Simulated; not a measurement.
Frontier orbitals of `C[O][Sn]([NH]C(C)C)([O]C)[O]C`.

Charge 0, multiplicity 1. Correlated methods include outer-core shells of Sn, which these sets cover unevenly. Sn takes the def2 core potential. Geometry: relaxed with PBE0-D4/def2-TZVP. It is one conformer, not always the lowest. Basis def2-TZVPP, the Gaussian-basis code of the program.

Orbital energies of one run (eV). Highest occupied ones, from the top: -9.41, -10.18, -10.22, -10.26, -10.57, -11.01, -11.32, -11.99, -12.25, -12.71, -13.41, -13.93, -14.08, -14.27. Empty: 0.98, 2.22, 2.43, 2.51, 2.94, 3.45.

Q: Which functional gave them?
A. r2SCAN
B. LC-ωPBE
C. ωB97M-V
D. PBE

A: C. HOMO energies: ωB97M-V -9.41, PBE -5.66, r2SCAN -5.94, LC-ωPBE -9.81 eV.

LC-ωPBE has ω = 0.4 bohr⁻¹.

Wall times of runs on this molecule (28 atoms): PBE0-D4/def2-TZVPP single point, 2.2 s; PBE0-D4/def2-TZVP relaxation, 19 s. They ran on one NVIDIA H100 GPU, with 11 threads (processor not recorded). The program was a development build.
